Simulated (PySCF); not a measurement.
NbCp2Cl2, C₁₀H₁₀Cl₂Nb (doublet state).
Bonds: Nb1–C2, Nb1–C3, Nb1–C4, Nb1–C5, Nb1–C6, Nb1–C12, Nb1–C13, Nb1–C14, Nb1–C15, Nb1–C16, Nb1–Cl22, Nb1–Cl23, C2–C3, C2–C6, C3–C4, C4–C5, C5–C6, C12–C13, C12–C16, C13–C14, C14–C15, C15–C16. Hydrogens: H7 on C2; H8 on C3; H9 on C4; H10 on C5; H11 on C6; H17 on C12; H18 on C13; H19 on C14; H20 on C15; H21 on C16.

Computed by this run: PBE0-D3(BJ)/def2-SVP geometry optimisation, gas phase, def2 core potentials past Kr in PySCF; unrestricted, density fitting, grid level 1; the optimiser is geomeTRIC in internal coordinates, started from a GFN2-xTB structure with every atom displaced at random (about 0.03 Å).

Step 0: E = -37096.3255 eV
```
atom  x, y, z in Å  |  force x, y, z in eV/Å
Nb1     0.7102   -0.0710    0.0001   -2.560   1.476  -0.120
C2     -1.2897    0.1620    1.4106    1.209   0.598   0.674
C3     -0.4137    1.1582    1.8188    4.048   0.064   1.647
C4      0.8394    0.5020    2.4457   -5.835  -1.959  -2.562
C5      0.4852   -0.9116    2.3687    1.958   1.808   1.278
C6     -0.7461   -1.0823    1.7305   -0.123  -1.939   0.000
H7     -2.2592    0.3563    1.0927   -1.873   0.214  -1.036
H8     -0.4890    2.2478    1.8675   -0.384  -0.144  -0.494
H9      1.5554    0.9882    3.0356    1.511   0.685   0.447
H10     1.1095   -1.6687    2.8648   -0.237  -0.071  -0.599
H11    -1.2723   -2.0531    1.6660    0.368   0.464  -0.275
C12    -1.2064   -0.5977   -1.5664   -3.247   2.316   1.118
C13    -0.0956   -1.1171   -2.0748    3.686  -2.534  -0.987
C14     0.7971   -0.0575   -2.3733    2.740  -1.751  -1.857
C15     0.1172    1.1108   -2.1720   -0.565   3.816   0.002
C16    -1.1365    0.8519   -1.6422   -0.299  -1.838   0.354
H17    -2.1077   -1.1302   -1.3475   -0.543  -0.484   0.544
H18     0.1604   -2.1766   -2.2207   -0.201   0.307   0.150
H19     1.7727   -0.1755   -2.9366   -1.081   0.196   1.013
H20     0.3976    2.1544   -2.4273    0.392  -0.775   0.272
H21    -1.9880    1.5076   -1.5000    0.155   0.347   0.376
Cl22    2.4572    1.5334   -0.0339    0.072   0.550   0.044
Cl23    2.4596   -1.5419   -0.0283    0.810  -1.347   0.013
```

Task: Estimate the geometry and energy of step 1. (The exact step hangs on the optimiser's Hessian estimate; all steps are aligned on step 0, rigid shifts and turns removed.)

Result: E = -37097.5517 eV, largest force 1.672 eV/Å
```
atom  x, y, z in Å  |  force x, y, z in eV/Å
Nb1     0.6882   -0.0627    0.0007   -1.421   0.767  -0.434
C2     -1.2909    0.1733    1.3629   -0.621   0.156  -0.067
C3     -0.3920    1.1689    1.7686    1.507  -0.308   0.532
C4      0.7438    0.4884    2.3490   -0.934   0.018   0.499
C5      0.4794   -0.9057    2.3302    0.591   0.811   0.310
C6     -0.7483   -1.1011    1.6769   -0.163  -0.391  -0.009
H7     -2.2898    0.3731    0.9727    0.143  -0.160  -0.166
H8     -0.4574    2.2560    1.7659   -0.282  -0.047  -0.316
H9      1.5207    1.0051    2.9079    0.365  -0.144  -0.376
H10     1.1270   -1.6596    2.7747    0.016  -0.100  -0.284
H11    -1.2394   -2.0653    1.5592    0.000  -0.002  -0.222
C12    -1.2348   -0.5986   -1.4882   -0.295   0.736  -0.086
C13    -0.0686   -1.1438   -2.0274    0.918  -0.086  -0.015
C14     0.8090   -0.0612   -2.3563   -0.074  -0.412  -0.538
C15     0.1226    1.1522   -2.1263   -0.481   0.225   0.368
C16    -1.1268    0.8404   -1.5605    0.003  -1.003  -0.067
H17    -2.1346   -1.1437   -1.1956    0.199  -0.003   0.192
H18     0.1963   -2.1935   -2.1417   -0.114  -0.034   0.048
H19     1.7643   -0.1687   -2.8559    0.269   0.017   0.145
H20     0.4433    2.1720   -2.3315    0.327  -0.107   0.076
H21    -1.9542    1.5124   -1.3427    0.212   0.234   0.270
Cl22    2.4288    1.6003   -0.0353   -0.067   0.091   0.085
Cl23    2.4706   -1.6485   -0.0289   -0.098  -0.258   0.057
```

The energy changes by -1.2262 eV. The first-order estimate −F·Δx gives -2.0632 eV and the mean of the old and new forces, exact on a quadratic surface, -1.2261 eV. The step makes an angle of 70° with the force vector and moves no atom by more than 0.161 Å.

The cost below is that of the whole optimisation. Time: 29 min of wall time; peak memory 2.0 GiB. Hardware: one thread, Arm Neoverse V2 (aarch64), no GPU, shared host.
